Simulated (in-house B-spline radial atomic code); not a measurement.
A run on Tm- that did not converge. Method: scalar-relativistic (X2C) LC-wPBE, spin-polarised, spherical fractional occupations, Fermi nucleus of rms radius 5.2256 fm; computed with a B-spline radial code for spherical atoms.

Command:
```bash
python run_scf.py task.json out
```
Settings (nuclear radius in fm, mass in u):
```
Z                69
configuration    [Xe] 4f14 6s2
hamiltonian      x2c
method           lc_wpbe
spin_polarised   True
nucleus          fermi
rms_radius       5.2256
atomic_mass      168.93422
speed_of_light   137.035999084
```

First and last ten iterations of the last attempt (damped for 15 steps, keeping 80 % of the old Fock matrix, then DIIS):
```
 iter        energy (Eh)    residual
    1      -13564.780979    5.06e-01
    2      -13450.529804    1.03e+00
    3      -13560.377117    4.30e-01
    4      -13565.242421    1.74e-01
    5      -13566.551972    6.81e-02
    6      -13566.810875    3.97e-02
    7      -13566.877003    3.09e-02
    8      -13566.912060    2.40e-02
    9      -13468.187662    8.84e-01
   10      -13555.592998    5.82e-01
  111      -13564.795276    2.00e-01
  112      -13467.855497    8.82e-01
  113      -13467.866060    8.81e-01
  114      -13467.571323    8.85e-01
  115      -13467.442455    8.86e-01
  116      -13467.425639    8.87e-01
  117      -13467.401064    8.87e-01
  118      -13467.364302    8.87e-01
  119      -13467.611740    8.85e-01
  120      -13467.264204    8.88e-01
 not converged after 120 iterations
```

The smallest residual met was 2.4e-02; the threshold is about 7e-07. No energy from this run should be used.Radii and densities under X2C are those of the two-component orbitals, without the picture-change correction, which makes inner s shells of heavy atoms about 5 % too small.

The run behind this lasted 35 s of wall time on one thread (processor not recorded).
